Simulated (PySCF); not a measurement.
Electron correlation in Rn (radon, neutral)

[Xe] 4f14 5d10 6s1 6p6 6d1, 6s spin antiparallel (an excited configuration). All numbers are calculated (PySCF 2.14, scalar relativity through the core potential, in aug-cc-pVTZ-PP with one added diffuse shell each of d, f type with ECP60MDF (6s5p5d3f, 67 functions)). Frozen: 5s2 5p6 5d10; 8 electrons correlated.

MP2 pair energies summed by pair of shells (mhartree):

| pair | energy | share (%) |
| --- | --- | --- |
| 6p-6p | -150.61 | 79.6 |
| 6p-6d | -22.24 | 11.8 |
| 6s-6p | -15.94 | 8.4 |
| 6s-6d | -0.41 | 0.2 |

Total MP2 correlation energy: -189.21 mhartree.

Same-spin part -42.93 and opposite-spin part -146.28 mhartree; SCS-MP2 scales them by 1/3 and 6/5 to -189.84 mhartree.
